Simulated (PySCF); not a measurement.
C₂H₁₀Al₂, singlet, geometry from GFN2-xTB (such geometries of metal compounds can be far from the true shape).

The PySCF input:
```python
from pyscf import gto, scf, mp

mol = gto.Mole()
mol.atom = '''
    Al    1.287365   -0.016426    0.228255
    Al   -1.290837    0.015254    0.207815
    C     0.022968    1.656875   -0.329130
    H     0.895398    2.297034   -0.105114
    H    -0.836912    2.318320   -0.118848
    H     0.030359    1.546257   -1.432818
    H     1.697506   -0.025620    1.723132
    H     2.408771   -0.027181   -0.848588
    C    -0.017654   -1.655080   -0.338355
    H    -0.893513   -2.296398   -0.131703
    H     0.838797   -2.317684   -0.117969
    H    -0.007477   -1.538532   -1.441411
    H    -1.724726    0.016430    1.696000
    H    -2.394957    0.031845   -0.886672
'''
mol.basis = '6-31g*'
mol.charge = 0
mol.spin = 0
mol.verbose = 4
mol.build()

mf = scf.RHF(mol)
mf.kernel()

pt = mp.MP2(mf, frozen=12)
pt.kernel()
print('E(MP2) = %.10f' % pt.e_tot)
mf.analyze()
```

**Question.** What total energy does PySCF with MP2/6-31G* give?

**Answer.** -1131.419288 Ry

**Question.** Estimate the SCF-reference HOMO-LUMO gap that MP2/6-31G* returns for this input.

**Answer.** 14.15 eV

**Question.** What is the computed SCF-reference dipole moment (MP2/6-31G*)?

**Answer.** 1.13 D

**Question.** Give the nuclear repulsion energy at the level MP2/6-31G*.

**Answer.** 210.8965 Eh

**Question.** Estimate the MP2 correlation energy that MP2/6-31G* returns for this input.

**Answer.** -0.3867 Eh
